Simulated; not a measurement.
Valence configurations of neutral moscovium (all share [Rn]). Calculated with a radial shooting solver on a logarithmic mesh with Libxc functionals: Dirac Kohn-Sham, PBE, spin-unpolarised, spherical densities, finite nucleus; open shells fill j = l - 1/2 first; Fermi nuclear charge, rms radius 6.1 fm (estimated from 0.836 A^(1/3) + 0.57 fm). Order these by energy: 5f13 6d10 7s1 7p5; 5f13 6d10 7s1.5 7p4.5; 5f13.5 6d10 7s2 7p3.5; 5f14 6d9 7s2 7p4; 5f14 6d10 7s1 7p4; 5f14 6d9.5 7s2 7p3.5; 5f13 6d10 7s2 7p4; 5f13 6d10 7p6; 5f14 6d10 7s2 7p3; 5f14 6d10 7s1.5 7p3.5.

Answer. From the lowest, in eV above it: 5f14 6d10 7s2 7p3 0.000; 5f14 6d10 7s1.5 7p3.5 7.196; 5f14 6d9.5 7s2 7p3.5 7.867; 5f14 6d10 7s1 7p4 14.637; 5f14 6d9 7s2 7p4 16.386; 5f13.5 6d10 7s2 7p3.5 52.410; 5f13 6d10 7s2 7p4 107.60; 5f13 6d10 7s1.5 7p4.5 115.72; 5f13 6d10 7s1 7p5 124.05; 5f13 6d10 7p6 141.34. A standard periodic table (an extrapolation for this element) lists [Rn] 5f14 6d10 7s2 7p3 as the ground configuration; this level of theory agrees among the configurations tried. The energies are those of spherical spin-averaged densities, not of single terms.

Time and hardware: 10 timed runs behind this needed 0.17 to 0.18 s of wall time each (median 0.18 s), on one thread (processor not recorded).
